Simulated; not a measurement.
Reaction (substitution at a C–Al bond): `[CH3][AlH][CH]=N` + HBr → `N=CBr` + `[CH3][AlH2]`

Calculated with an electronic-structure code (gas phase, PBE0-D4/def2-TZVP geometries, no zero-point term in ΔE). CCSD(T)/CBS is the MP2 limit (def2-TZVPP, def2-QZVPP) plus CCSD(T) − MP2 in def2-TZVPP, frozen cores. This one scheme is used for every species. DFT in def2-TZVPP. For Br outer-core shells are correlated without core-valence functions, which leaves a few kJ/mol of doubt a bond. Scalar relativity is left out up to krypton. One conformer a species, not always the lowest.

`[CH3][AlH][CH]=N`:

Cartesian coordinates in Å:
```
C -0.876 -0.160 1.514
Al 0.795 -0.031 0.533
C 0.734 0.146 -1.443
N -0.440 0.181 -1.948
H -0.935 -1.101 2.072
H -1.732 -0.107 0.838
H -0.967 0.643 2.252
H 2.219 -0.061 1.247
H 1.621 0.214 -2.096
H -0.420 0.275 -2.968
```

HBr:

Z-matrix (Å, degrees):
```
Br
H 1 1.420
```

`N=CBr`:

```xyz
5

N     0.905    0.433    0.055
C    -0.232   -0.070    0.011
Br   -1.704    0.773    0.860
H     1.579   -0.144   -0.449
H    -0.548   -0.993   -0.476
```

`[CH3][AlH2]`:

```xyz
7

C    -0.040   -0.769   -0.457
Al    0.032    0.892    0.564
H    -1.063   -1.116   -0.623
H     0.403   -0.609   -1.448
H     0.529   -1.575    0.014
H    -1.166    1.936    0.499
H     1.304    1.241    1.452
```

(1) Is it downhill or uphill in electronic energy at CCSD(T)/CBS, and by how much? (Best estimate.)

(2) What do these levels give: BLYP-D4, r2SCAN0-D4, BHLYP-D4, CAM-B3LYP-D4, revPBE, CAM-B3LYP, LC-ωPBE, RPA@PBE/def2-TZVPP, HF/def2-SVP, HF/def2-TZVPP, SCS-MP2/def2-TZVPP, MP2/CBS(def2)? (Best estimate.)

Largest T1 diagnostic among the species: 0.011.

## Answers

(1) Computed: Uphill: ΔE = +0.35 eV.

(2) Computed: BLYP-D4 0.22, r2SCAN0-D4 0.27, BHLYP-D4 0.32, CAM-B3LYP-D4 0.30, revPBE 0.19, CAM-B3LYP 0.29, LC-ωPBE 0.30, RPA@PBE/def2-TZVPP 0.35, HF/def2-SVP 0.41, HF/def2-TZVPP 0.33, SCS-MP2/def2-TZVPP 0.30, MP2/CBS(def2) 0.31 eV.

From r2SCAN to r2SCAN0 (25 % exact exchange), in def2-TZVPP and without D4, ΔE moves by +0.04 eV. Leaving LDA and LC-ωPBE aside and taking each functional with its dispersion term where it has one, the values, not all of them listed here, spread over 0.14 eV, from B97M-V to BHLYP-D4. At CCSD(T), def2-SVP lies +0.05 eV from the extrapolated value and def2-TZVPP −0.01 eV.

Wall times of runs on species here (2 to 10 atoms): CCSD(T)/def2-SVP single point (4 runs), 0.45 to 2.5 s each; LC-wPBE/def2-TZVPP single point (3 runs), 0.55 to 2.5 s each; CAM-B3LYP-D4/def2-TZVPP single point (4 runs), 0.53 to 3.1 s each; B97M-V/def2-TZVPP single point (4 runs), 1.4 to 11 s each; CCSD(T)/def2-TZVPP single point (4 runs), 0.89 to 62 s each; CCSD(T)/def2-QZVPP single point (2 runs), 6.5 s to 6.2 min each. They ran on 2 threads of AMD EPYC 7R13 or Arm Neoverse V2 (where recorded). Some hosts were shared, and the program was a development build.
